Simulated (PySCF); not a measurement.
**Electron correlation in At (astatine, neutral)**

[Xe] 4f14 5d10 6s2 6p5, 2P determinant. All numbers are calculated (PySCF 2.14, a scalar-relativistic core potential, in def2-SVP with the def2 core potential (60 electrons)). Frozen: 5s2 5p6 5d10; 7 electrons correlated.

MP2 pair energies summed by pair of shells (mhartree):

```
 pair  energy  share (%)
6p-6p  -45.39       68.3
6s-6p  -17.92       27.0
6s-6s   -3.18        4.8
```

Total MP2 correlation energy: -66.49 mhartree.

Same-spin part -17.54 and opposite-spin part -48.95 mhartree; SCS-MP2 scales them by 1/3 and 6/5 to -64.59 mhartree.

```json
{"level": "CCSD", "correlation energy (mhartree)": "-77.10"}
{"level": "(T)", "correlation energy (mhartree)": "-0.61"}
{"level": "CCSD(T)", "correlation energy (mhartree)": "-77.71"}
```

Diagnostics: T1 = 0.0069, D1 = 0.0153, largest double amplitude 0.042.

Spin-orbit coupling, absent here, splits the open shell strongly.

Cost of the coupled-cluster step: 0.2 s of wall time on 1 thread of Neoverse-N1 (shared host), for 7 correlated electrons.
